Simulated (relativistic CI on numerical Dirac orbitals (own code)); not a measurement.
**Cm¹⁸⁺: computed level list**

Calculated at this level of theory: Dirac-Coulomb-Breit CI, KLI orbitals optimised for each configuration, model QED (radiative potential, 1s self-energy scaled to tabulated hydrogen-like ionisation energies), unscaled Slater integrals (own radial code, finite nucleus).

Configurations in the expansion (outside the closed core [Kr] 4d10 4f14): 5s2 5p6 5d10, 5s2 5p6 5d9 5f, 5s2 5p6 5d9 6s, 5s2 5p6 5d9 5g, 5s2 5p6 5d9 6p, 5s2 5p5 5d10 5f, 5s2 5p6 5d9 6d, 5s2 5p5 5d10 5g, 5s 5p6 5d10 5f, 5s2 5p5 5d10 6s, 5s2 5p6 5d9 7s, 5s2 5p6 5d9 6f, 5s2 5p6 5d9 7p, 5s2 5p5 5d10 6p, 5s2 5p6 5d9 7d, 5s 5p6 5d10 5g, 5s2 5p6 5d9 6g, 5s2 5p6 5d9 8s, 5s2 5p6 5d9 8p. Double excitations out of closed p, d and f shells are left out; levels of such configurations are missing from the list, as are those of other unlisted configurations, and high levels can miss mixing partners.

| No. | Configuration | Term | J | E (eV) | % | Next component (%) | Landé g | Lifetime (s) |
| --- | --- | --- | --- | --- | --- | --- | --- | --- |
| 1 | 5s2 5p6 5d10 | 1S | 0 | 0.000 | 100 |  |  |  |
| 2 | 5s2 5p6 5d9 6s | 3D | 3 | 104.723 | 100 |  | 1.332 |  |
| 3 | 5s2 5p6 5d9 6s | 1D | 2 | 105.709 | 53 | 47 3D | 1.076 | 2.42e-07 |
| 4 | 5s2 5p6 5d9 6s | 3D | 1 | 117.095 | 100 |  | 0.497 | 6.80e-05 |
| 5 | 5s2 5p6 5d9 6s | 3D | 2 | 117.841 | 53 | 47 1D | 1.087 | 1.91e-07 |
| 6 | 5s2 5p6 5d9 5f | 3P° | 0 | 121.928 | 100 |  |  | 1.80e-04 |
| 7 | 5s2 5p6 5d9 5f | 3P° | 1 | 123.278 | 84 | 15 3D° | 1.344 | 9.48e-10 |
| 8 | 5s2 5p6 5d9 5f | 3P° | 2 | 125.643 | 47 | 43 3D° | 1.283 | 2.33e-08 |
| 9 | 5s2 5p6 5d9 5f | 3H° | 5 | 125.907 | 60 | 37 1H° | 1.024 | 4.72e+02 |
| 10 | 5s2 5p6 5d9 5f | 3H° | 6 | 126.939 | 100 |  | 1.165 | 1.29e-01 |
| 11 | 5s2 5p6 5d9 5f | 3F° | 3 | 127.527 | 57 | 29 3D° | 1.119 | 1.48e-08 |
| 12 | 5s2 5p6 5d9 5f | 1D° | 2 | 127.977 | 49 | 33 3F° | 0.963 | 5.07e-07 |
| 13 | 5s2 5p6 5d9 5f | 3G° | 4 | 128.100 | 46 | 20 3F° | 1.038 | 1.40e-06 |
| 14 | 5s2 5p6 5d9 5f | 3F° | 4 | 129.752 | 60 | 33 1G° | 1.136 | 3.56e-07 |
| 15 | 5s2 5p6 5d9 5f | 3G° | 5 | 130.783 | 79 | 19 1H° | 1.157 | 5.76e-03 |
| 16 | 5s2 5p6 5d9 5f | 1F° | 3 | 131.552 | 41 | 39 3D° | 1.088 | 3.96e-07 |
| 17 | 5s2 5p6 5d9 5f | 3D° | 1 | 133.177 | 82 | 15 3P° | 0.661 | 1.39e-11 |
| 18 | 5s2 5p6 5d9 6p | 3P° | 2 | 134.077 | 54 | 30 3D° | 1.312 | 9.40e-11 |
| 19 | 5s2 5p6 5d9 6p | 3F° | 3 | 134.844 | 46 | 33 1F° | 1.104 | 8.74e-11 |
| 20 | 5s2 5p6 5d9 5f | 3H° | 4 | 137.783 | 76 | 17 1G° | 0.849 | 4.11e-05 |
| 21 | 5s2 5p6 5d9 5f | 1D° | 2 | 138.400 | 48 | 27 3P° | 1.088 | 5.35e-09 |
| 22 | 5s2 5p6 5d9 5f | 3D° | 2 | 139.761 | 43 | 41 3F° | 0.997 | 1.56e-08 |
| 23 | 5s2 5p6 5d9 5f | 1H° | 5 | 140.895 | 44 | 38 3H° | 1.048 | 5.78e-05 |
| 24 | 5s2 5p6 5d9 5f | 3G° | 3 | 141.515 | 69 | 22 3F° | 0.859 | 1.82e-08 |
| 25 | 5s2 5p6 5d9 5f | 3G° | 4 | 142.904 | 47 | 32 1G° | 1.070 | 1.24e-07 |
| 26 | 5s2 5p6 5d9 5f | 1F° | 3 | 142.906 | 52 | 26 3D° | 1.094 | 4.99e-08 |
| 27 | 5s2 5p6 5d9 6p | 3F° | 2 | 146.821 | 77 | 15 1D° | 0.756 | 8.71e-11 |
| 28 | 5s2 5p6 5d9 6p | 3D° | 1 | 147.586 | 46 | 29 1P° | 0.873 | 2.16e-11 |
| 29 | 5s2 5p6 5d9 6p | 3F° | 4 | 158.870 | 100 |  | 1.249 | 1.43e-11 |
| 30 | 5s2 5p6 5d9 6p | 1P° | 1 | 159.323 | 55 | 36 3P° | 1.156 | 8.04e-12 |
| 31 | 5s2 5p6 5d9 6p | 1D° | 2 | 159.520 | 51 | 36 3P° | 1.192 | 1.47e-11 |
| 32 | 5s2 5p6 5d9 6p | 3D° | 3 | 160.722 | 72 | 26 1F° | 1.240 | 1.31e-11 |
| 33 | 5s2 5p6 5d9 5f | 1P° | 1 | 166.517 | 91 | 5 5s2 5p6 5d9 6p 1P° | 0.992 | 1.56e-13 |
| 34 | 5s2 5p6 5d9 6p | 3P° | 0 | 169.831 | 100 |  |  | 1.56e-11 |
| 35 | 5s2 5p6 5d9 6p | 3D° | 1 | 171.695 | 48 | 41 3P° | 0.964 | 7.05e-12 |
| 36 | 5s2 5p6 5d9 6p | 3F° | 3 | 171.786 | 52 | 40 1F° | 1.068 | 1.42e-11 |
| 37 | 5s2 5p6 5d9 6p | 3D° | 2 | 172.813 | 54 | 23 1D° | 1.063 | 1.33e-11 |
| 38 | 5s2 5p6 5d9 6d | 3S | 1 | 201.362 | 52 | 40 3P | 1.697 | 4.65e-12 |
| 39 | 5s2 5p6 5d9 6d | 3G | 4 | 203.096 | 52 | 42 1G | 1.040 | 4.19e-12 |
| 40 | 5s2 5p6 5d9 6d | 3D | 2 | 203.416 | 50 | 34 3P | 1.219 | 4.34e-12 |
| 41 | 5s2 5p6 5d9 6d | 3F | 3 | 204.187 | 47 | 25 3D | 1.099 | 4.18e-12 |
| 42 | 5s2 5p6 5d9 6d | 1P | 1 | 206.481 | 56 | 22 3D | 1.088 | 6.98e-12 |
| 43 | 5s2 5p6 5d9 6d | 3G | 5 | 207.031 | 100 |  | 1.199 | 6.34e-12 |
| 44 | 5s2 5p6 5d9 6d | 3D | 3 | 208.074 | 58 | 37 1F | 1.181 | 6.50e-12 |
| 45 | 5s2 5p6 5d9 6d | 1D | 2 | 208.107 | 49 | 40 3P | 1.169 | 6.60e-12 |
| 46 | 5s2 5p6 5d9 6d | 3F | 4 | 208.644 | 81 | 18 1G | 1.202 | 6.43e-12 |
| 47 | 5s2 5p6 5d9 6d | 3P | 0 | 210.643 | 89 | 11 1S |  | 5.59e-12 |
| 48 | 5s2 5p6 5d9 6d | 3D | 1 | 215.283 | 47 | 42 1P | 0.871 | 4.42e-12 |
| 49 | 5s2 5p6 5d9 6d | 3G | 3 | 215.438 | 82 | 17 1F | 0.796 | 4.14e-12 |
| 50 | 5s2 5p6 5d9 6d | 3F | 2 | 216.896 | 64 | 31 1D | 0.809 | 4.27e-12 |
| 51 | 5s2 5p6 5d9 6d | 3P | 1 | 218.938 | 53 | 25 3D | 1.340 | 6.40e-12 |
| 52 | 5s2 5p6 5d9 6d | 3G | 4 | 219.878 | 47 | 40 1G | 1.054 | 6.42e-12 |
| 53 | 5s2 5p6 5d9 6d | 3D | 2 | 220.306 | 48 | 22 3P | 1.131 | 6.48e-12 |
| 54 | 5s2 5p6 5d9 6d | 3F | 3 | 220.947 | 52 | 27 1F | 1.086 | 6.45e-12 |
| 55 | 5s2 5p6 5d9 6d | 1S | 0 | 223.162 | 88 | 11 3P |  | 4.18e-12 |
| 56 | 5s2 5p5 5d10 6s | 3P° | 2 | 236.434 | 99 | 1 5s2 5p6 5d9 7p 3P° | 1.499 | 1.15e-12 |
| 57 | 5s2 5p6 5d9 5g | 3D | 1 | 236.623 | 80 | 20 5s2 5p5 5d10 5f 3D | 0.500 | 5.72e-12 |
| 58 | 5s2 5p5 5d10 6s | 1P° | 1 | 237.743 | 65 | 34 3P° | 1.169 | 5.55e-13 |
| 59 | 5s2 5p6 5d9 5g | 3D | 2 | 238.495 | 71 | 13 5s2 5p5 5d10 5f 3D | 1.097 | 4.52e-12 |
| 60 | 5s2 5p6 5d9 5g | 3D | 3 | 240.688 | 48 | 23 3F | 1.205 | 3.42e-12 |
| 61 | 5s2 5p6 5d9 5g | 3I | 7 | 242.539 | 100 |  | 1.142 | 1.74e-12 |
| 62 | 5s2 5p6 5d9 5g | 3I | 6 | 243.235 | 55 | 44 1I | 1.013 | 1.68e-12 |
| 63 | 5s2 5p6 5d9 5g | 3G | 3 | 243.307 | 41 | 31 1F | 0.912 | 2.43e-12 |
| 64 | 5s2 5p6 5d9 5g | 3G | 4 | 243.389 | 48 | 40 3F | 1.126 | 2.33e-12 |
| 65 | 5s2 5p6 5d9 5g | 3G | 5 | 243.607 | 73 | 10 3H | 1.165 | 2.20e-12 |
| 66 | 5s2 5p6 5d9 7s | 3D | 3 | 243.791 | 99 |  | 1.330 | 3.55e-12 |
| 67 | 5s2 5p6 5d9 7s | 1D | 2 | 243.858 | 56 | 38 3D | 1.049 | 3.44e-12 |
| 68 | 5s2 5p6 5d9 5g | 1H | 5 | 245.223 | 43 | 36 3H | 0.976 | 1.65e-12 |
| 69 | 5s2 5p6 5d9 5g | 3H | 6 | 245.299 | 80 | 15 1I | 1.134 | 1.70e-12 |
| 70 | 5s2 5p6 5d9 5g | 1G | 4 | 245.373 | 51 | 19 3H | 1.009 | 2.03e-12 |

Energies count from the lowest computed level; ° marks odd parity; lifetimes are radiative, by E1, M1, E2, M2, E3 decay to levels of this space only; some are left blank where a channel outside the calculation adds to the decay or the decay crosses a small, uncertain gap.

The mean weight of the leading LS term, summed over parents, in these 70 levels is 65 %, and that of the leading jj configuration (from the same eigenvectors) 90 %, so jj coupling describes them better and the LS labels are nominal.

At this charge energies of transitions that change n are usually good to better than 1 %, and those within a shell (Δn = 0) to a few per cent.

LS names give the leading component of a level, which can be under half, so a name can repeat, a term be missing and a line seem to break the LS rules.

Run time: the calculation behind this needed 1.9 s of wall time on one thread of AMD EPYC 9R45 (Zen 5). The host was shared with other jobs, which can slow a run.
